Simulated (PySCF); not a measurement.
## A survey of ³¹P NMR shifts

- σ from GIAO-PBE0/pcSseg-1
- structure optimised with GFN2-xTB
- code: PySCF 2.14.0 with density-fitted response routines
- non-relativistic, one conformer, no solvent model, equivalent nuclei averaged

Shieldings were converted by a linear fit to measured shifts: ³¹P (scatter 18.1 ppm rms vs H3PO4, solution or neat liquid). Occasional misses reach two or three times the rms, and more in compound classes unlike the fitted ones.

(1) Give the ³¹P shifts of `C[P@@H](=O)C1=CCCC1`, `C=C[C@@H]1[C@@H](C)C[P@H]1=O`, `C=CC[P@@]1(=O)C[C@H]1C`, `C=C[P@@](C)(=O)C1CC1`.

(2) Order these by ³¹P shift, lowest first.
A. C=CP1CCOCC1
B. CC#C[P@H](=O)C(C)C
C. CC[P@@]1(=O)CC=C(F)C1
D. C=C[P@@]1(=O)CC[C@H]1C

## Answers

(1) 
| compound | environment | δ (ppm) |
| --- | --- | --- |
| C[P@@H](=O)C1=CCCC1 | phosphorus bonded to 2 C, O, H | -12.8 |
| C=C[C@@H]1[C@@H](C)C[P@H]1=O | phosphorus bonded to 2 C, O, H, in a 4-membered ring | -0.4 |
| C=CC[P@@]1(=O)C[C@H]1C | phosphorus bonded to 3 C, O, in a 3-membered ring | -44.3 |
| C=C[P@@](C)(=O)C1CC1 | phosphorus bonded to 3 C, O | 9.1 |

(2) A (-55.2 ppm, phosphorus bonded to 3 C, in a 6-membered ring), B (-8.9 ppm, phosphorus bonded to 2 C, O, H), D (18.0 ppm, phosphorus bonded to 3 C, O, in a 4-membered ring), C (34.3 ppm, phosphorus bonded to 3 C, O, in a 5-membered ring).

Cost: 8 timed runs behind this (PBE0/pcSseg-1 NMR shielding; inputs of 19 atoms) took 33 s to 3.1 min of wall time each (median 43 s), on one thread of Arm Neoverse V1 (where recorded). Some hosts were shared with other jobs, which can slow a run.
